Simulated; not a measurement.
Values are calculated unless marked as measured or tabulated.
All-electron atom: Rg in [Rn] 5f14 6d10 7s1 (a chosen configuration; the ground configuration is not known).

Code: a radial shooting solver on a logarithmic mesh with Libxc functionals. Model: scalar-relativistic Kohn-Sham, OLYP, spin-polarised, spherical densities, point nucleus; open shells are filled with parallel spins first (spin-orbit coupling, left out, can overturn this in heavy ions).

Energy parts (hartree):
| part | energy |
|---|---|
| total | -45937.4801 |
| kinetic | 61424.4136 |
| electron-nucleus | -123070.8158 |
| Hartree | 16395.8288 |
| exchange-correlation | -686.9067 |

Orbitals (lengths in bohr, moments of r in powers of bohr):
\begin{tabular}{lrrr}
orbital & occ. & eigenvalue (hartree) & <r^4> \\ \hline
1s up & 1 & -6942.927 & 6.434e-08 \\
1s down & 1 & -6942.926 & 6.434e-08 \\
2s up & 1 & -1407.906 & 7.886e-06 \\
2s down & 1 & -1407.906 & 7.886e-06 \\
2p up & 3 & -1056.048 & 9.646e-06 \\
2p down & 3 & -1056.047 & 9.646e-06 \\
3s up & 1 & -375.9747 & 0.0002818 \\
3s down & 1 & -375.9744 & 0.0002818 \\
3p up & 3 & -282.1943 & 0.0004212 \\
3p down & 3 & -282.1940 & 0.0004212 \\
3d up & 5 & -225.9499 & 0.0003391 \\
3d down & 5 & -225.9497 & 0.0003391 \\
4s up & 1 & -106.6043 & 0.005281 \\
4s down & 1 & -106.6039 & 0.005281 \\
4p up & 3 & -76.33215 & 0.008655 \\
4p down & 3 & -76.33172 & 0.008654 \\
4d up & 5 & -54.92415 & 0.01053 \\
4d down & 5 & -54.92370 & 0.01053 \\
4f up & 7 & -34.88339 & 0.009629 \\
4f down & 7 & -34.88297 & 0.009629 \\
5s up & 1 & -27.21309 & 0.07703 \\
5s down & 1 & -27.21254 & 0.07703 \\
5p up & 3 & -17.18985 & 0.1427 \\
5p down & 3 & -17.18915 & 0.1427 \\
5d up & 5 & -9.43370 & 0.2472 \\
5d down & 5 & -9.43271 & 0.2472 \\
6s up & 1 & -4.69183 & 1.394 \\
6s down & 1 & -4.69157 & 1.392 \\
5f up & 7 & -2.32993 & 0.6521 \\
5f down & 7 & -2.32899 & 0.6510 \\
6p up & 3 & -2.06228 & 3.814 \\
6p down & 3 & -2.06094 & 3.769 \\
7s up & 1 & -0.31420 & 88.76 \\
7s down & 0 & -0.28695 & 98.21 \\
6d up & 5 & -0.23502 & 32.87 \\
6d down & 5 & -0.21949 & 33.01 \\
\end{tabular}

The highest occupied level is 6d down at -5.973 eV. The configuration is held as typed, so some empty levels lie below it. Summed over all electrons, <r^2> = 77.63 bohr^2, which gives a Langevin (diamagnetic) susceptibility term of -61.5 x 10^-6 cm^3/mol.

Cost: the calculation behind this took 0.59 s (wall time) on one thread (processor not recorded).
